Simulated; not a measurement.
Sm+, configuration [Xe] 4f6 6s1 (the NIST ground configuration).

Calculated with a radial shooting solver on a logarithmic mesh with Libxc functionals: scalar-relativistic Kohn-Sham, SCAN, spin-unpolarised, spherical densities, finite nucleus; meta-GGA in the generalised Kohn-Sham scheme; Fermi nuclear charge, rms radius 5.0819 fm.

Energy parts (hartree):
| part | energy |
|---|---|
| total | -10427.9558 |
| kinetic | 11146.1387 |
| electron-nucleus | -25369.9999 |
| Hartree | 4032.0661 |
| exchange-correlation | -236.1607 |

Orbitals (lengths in bohr, moments of r in powers of bohr; <r^-3> diverges for s and p1/2):
| orbital | occ. | eigenvalue (hartree) | <r^-3> | <r^2> | <r^4> |
|---|---|---|---|---|---|
| 1s | 2 | -1718.044 | - | 0.0007050 | 1.319e-06 |
| 2s | 2 | -281.7277 | - | 0.01110 | 0.0002120 |
| 2p | 6 | -251.1869 | 10170 | 0.008918 | 0.0001575 |
| 3s | 2 | -62.24061 | - | 0.07400 | 0.008278 |
| 3p | 6 | -52.62096 | 2108 | 0.07421 | 0.008689 |
| 3d | 10 | -39.61640 | 285.1 | 0.06279 | 0.007048 |
| 4s | 2 | -12.68486 | - | 0.3783 | 0.2081 |
| 4p | 6 | -9.50719 | 459.8 | 0.4275 | 0.2736 |
| 4d | 10 | -5.04194 | 51.88 | 0.5231 | 0.4479 |
| 5s | 2 | -1.85921 | - | 2.238 | 7.458 |
| 5p | 6 | -1.10293 | 60.48 | 3.108 | 15.13 |
| 6s | 1 | -0.30862 | - | 17.58 | 457.1 |
| 4f | 6 | -0.30561 | 6.135 | 1.398 | 6.834 |

The highest occupied level is 4f at -8.316 eV. The electron density at the nucleus is 5.566e+05 e/bohr^3 (large components only).

Run time: the calculation behind this needed 0.32 s of wall time on one thread (processor not recorded).
